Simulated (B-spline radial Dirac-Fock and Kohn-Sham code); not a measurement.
**Auger decay of the M5 hole in Bk**

System: the free berkelium atom in the configuration [Rn] 5f7 6d2 7s2 (an excited configuration).

The run's input, task.json:

```json
{"items": [{
  "Z": 97,
  "q": 0,
  "cfg": [[1, 0, 2], [2, 0, 2], [2, 1, 6], [3, 0, 2], [3, 1, 6], [3, 2, 10], [4, 0, 2], [4, 1, 6], [4, 2, 10], [4, 3, 14], [5, 0, 2], [5, 1, 6], [5, 2, 10], [5, 3, 7], [6, 0, 2], [6, 1, 6], [6, 2, 2], [7, 0, 2]],
  "A": 247,
  "rrms": 5.8153,
  "do": ["binding", "quiet", "decay"],
  "holes": ["K", "L1", "L2", "L3", "M1", "M2", "M3", "M4", "M5", "N1", "N2", "N3", "N4", "N5", "N6", "N7"]
}]}
```

Command: `python xray_run.py task.json out`

Model: independent-particle rates on relativistic LDA orbitals of the hole state (multipoles up to L = 3, Coulomb Auger matrix elements, transition energies from Dirac-Fock). Program: a radial B-spline solver. Kinetic energies are configuration averages from the vacuum level; the two-hole energies are estimated from single-hole states.

| transition | kinetic energy (eV) | width (meV) | share (%) |
| --- | --- | --- | --- |
| M5-N1N5 | 1419.0 | 125 | 3.1 |
| M5-N2N5 | 1604.1 | 126 | 3.1 |
| M5-N3N5 | 1923.5 | 178 | 4.4 |
| M5-N4N5 | 2214.4 | 259 | 6.4 |
| M5-N5N5 | 2272.1 | 284 | 7.0 |
| M5-N4N7 | 2618.5 | 160 | 4.0 |
| M5-N5N6 | 2660.8 | 249 | 6.1 |
| M5-N5N7 | 2678.4 | 404 | 10.0 |
| M5-N6N7 | 3064.2 | 722 | 17.8 |
| M5-N7N7 | 3080.4 | 492 | 12.1 |

The listed channels hold 74 % of the non-radiative rate. Summed by principal shells, of 4.05 eV in all: MNN 80.6 %, MNO 17.3 %, MOO 1.0 %, MNP 0.9 %.

Values without a named source are computed, but for edge energies of neutral atoms, which are taken from tables.
